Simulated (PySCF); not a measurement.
Bonds: Ge1-Cl2, Ge1-Cl3, Ge1-Cl4, Ge1-N5, N5-C6, N5-C9, C6-C7, C7-C8, C8-C9. C6 carries H10, H11; C7 carries H12, H13; C8 carries H14, H15; C9 carries H16, H17.

Geometry: PBE0-D3(BJ)/def2-SVP; GIAO absolute shieldings from PySCF 2.14.0 with density-fitted response routines, gas phase, non-relativistic, averaged over equivalent atoms.

At PBE/pcSseg-1 (pcSseg-2 on Ge) (260 basis functions):
```json
{"atoms": "Ge1", "σ (ppm)": "1198.0"}
{"atoms": "Cl2/Cl3/Cl4", "σ (ppm)": "740.7"}
{"atoms": "N5", "σ (ppm)": "161.6"}
{"atoms": "C6/C9", "σ (ppm)": "128.3"}
{"atoms": "C7/C8", "σ (ppm)": "148.9"}
{"atoms": "H10/H11/H16/H17", "σ (ppm)": "27.81"}
{"atoms": "H12/H13/H14/H15", "σ (ppm)": "29.38"}
```

Problem. Estimate the result of repeating the calculation with B3LYP/pcSseg-1 (pcSseg-2 on Ge).

Solution. 
| atoms | σ at B3LYP/pcSseg-1 (pcSseg-2 on Ge) | change |
| --- | --- | --- |
| Ge1 | 1214.9 | +16.9 |
| Cl2/Cl3/Cl4 | 771.0 | +30.3 |
| N5 | 171.6 | +10.0 |
| C6/C9 | 128.7 | +0.4 |
| C7/C8 | 148.6 | -0.3 |
| H10/H11/H16/H17 | 28.15 | +0.34 |
| H12/H13/H14/H15 | 29.63 | +0.25 |

The largest change is at Cl2/Cl3/Cl4 (chlorine bonded to Ge). Cost: 260 basis functions.

Relativistic effects, spin–orbit coupling among them, are left out; they matter for Ge and for the light atoms bonded to it. The averaged Cl atoms aren't alike in the static structure (σ from 716 to 756 ppm); the average presumes fast exchange among these sites.

Wall times with 17 atoms in the input: B3LYP/pcSseg-1 Ge:pcSseg-2 NMR shielding, 81 s; PBE/pcSseg-1 Ge:pcSseg-2 NMR shielding, 96 s. They ran on 2 threads of Intel Xeon Platinum 8259CL. The times give a sense of scale, and aren't a controlled comparison. The hosts were shared with other jobs, which can slow a run.
